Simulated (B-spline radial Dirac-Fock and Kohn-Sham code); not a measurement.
# Photoabsorption cross section of Ru⁴²⁺ by shell

System: the Ru⁴²⁺ ion, 1s2.

Level of theory: a relativistic central-field model (Hartree-Slater potential of the initial state, Latter tail, multipole expansion of the photon field, Dirac-Fock thresholds); a radial finite-basis atomic code.

Computed thresholds (eV): K 26227.8.

```
photon energy (eV)  total (b)  K (%)
             80000      294.5  100.0
             96200      172.8  100.0
             97300      167.2  100.0
            100000      154.4  100.0
            155000      42.85  100.0
            200000      20.34  100.0
```

Question: With what power of the photon energy does the total fall between 155000 and 200000 eV?

Answer: As E^-2.92. The non-relativistic Born limit for an s electron far above threshold is E^-3.5; near threshold and at relativistic energies the fall is slower.
